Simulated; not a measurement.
Reactions of GeH$_{6}$OSSi (`O[SiH2][GeH2][SH]`).

Gas-phase electronic energies from the program, PBE0-D4/def2-TZVP geometries. CBS: MP2 limit from def2 TZ/QZ plus the TZ coupled-cluster correction, frozen cores. This one scheme is used for every species. DFT in def2-TZVPP. B3LYP here is the variant with VWN-RPA as its local correlation; programs differ in this. For Ge outer-core shells are correlated without core-valence functions, which leaves a few kJ/mol of doubt a bond. Scalar relativity is left out up to krypton. Each species was taken in one conformer, which may not be the lowest.

```csv
reaction,CCSD(T)/CBS(def2) (kJ/mol)
`O[SiH2][GeH2][SH]` + `N[SiH3]` → `O[SiH2]N[SiH3]` + `[SH][GeH3]`,-68
`O[SiH2][GeH2][SH]` + `N=C(N)S` → `N=C(S)N[SiH2]O` + `[SH][GeH3]`,-50
`O[SiH2][GeH2][SH]` + `[NH2][GeH2][OH]` → `O[SiH2][NH][GeH2][OH]` + `[SH][GeH3]`,-79
`O[SiH2][GeH2][SH]` + `O[Si](O)(O)O` → `O[SiH2]O[Si](O)(O)O` + `[SH][GeH3]`,?
`O[SiH2][GeH2][SH]` + `C=N[SiH2]C` → `C=N[SiH2][SiH2]O` + `[CH3][GeH2][SH]`,28
`O[SiH2][GeH2][SH]` + `[SiH3]O[SiH3]` → `O[SiH2][SiH2]O[SiH3]` + `[SH][GeH3]`,?
```

Question: Fill in the missing values. (Estimate.)

Answer: Computed: `O[SiH2][GeH2][SH]` + `O[Si](O)(O)O` → `O[SiH2]O[Si](O)(O)O` + `[SH][GeH3]`: -124.2 kJ/mol; `O[SiH2][GeH2][SH]` + `[SiH3]O[SiH3]` → `O[SiH2][SiH2]O[SiH3]` + `[SH][GeH3]`: +25.8 kJ/mol.

Largest T1 diagnostic: 0.014, for `N=C(N)S`.

Wall times of runs on species here (6 to 13 atoms): PBE0-D4/def2-TZVPP single point (15 runs), 0.6 to 5 s each on 2 to 4 threads, plus one NVIDIA H100 GPU for 3 of the runs; PBE0-D4/def2-TZVP vibrational analysis (10 runs), 15 s to 4.1 min each on 2 to 4 threads. They ran on various AMD EPYC, Arm Neoverse and Intel Xeon processors (where recorded). Some hosts and some GPUs were shared, so the times are rough. The program was a development build.
